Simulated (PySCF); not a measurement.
Geometry:
```csv
atom,x (Å),y (Å),z (Å)
Ag1,0.025,-0.034,-0.691
C2,-0.065,0.087,1.318
O3,-0.106,0.148,2.443
Br4,0.146,-0.201,-3.070
```

Geometry: PBE0-D3(BJ)/def2-SVP; GIAO absolute shieldings from PySCF 2.14.0 with density-fitted response routines, gas phase, scalar relativity only through the core potential, averaged over equivalent atoms.

At B3LYP/pcSseg-1 (def2-TZVP on Ag) (115 basis functions, 10 s wall time on 1 thread of an x86-64 server CPU, shared host):
```
atoms  σ (ppm)
   C2     11.7
   O3    -48.1
  Br4   2697.5
```

Problem. Estimate the result of repeating the calculation with PBE0/pcSseg-1 (def2-TZVP on Ag).

Solution. 
| atoms | σ at PBE0/pcSseg-1 (def2-TZVP on Ag) | change |
| --- | --- | --- |
| C2 | 13.5 | +1.8 |
| O3 | -50.2 | -2.1 |
| Br4 | 2780.4 | +82.9 |

The largest change is at Br4 (bromine bonded to Ag). Cost: 115 basis functions, 13 s wall time on 1 thread of an x86-64 server CPU, shared host.

Ag is described by an effective core potential, so it has no shielding of its own here; spin–orbit effects on the atoms bonded to it, which can be large, are absent, and the values of these neighbours are rough. Relativistic effects, spin–orbit coupling among them, are left out; they matter for Br and for the light atoms bonded to it.
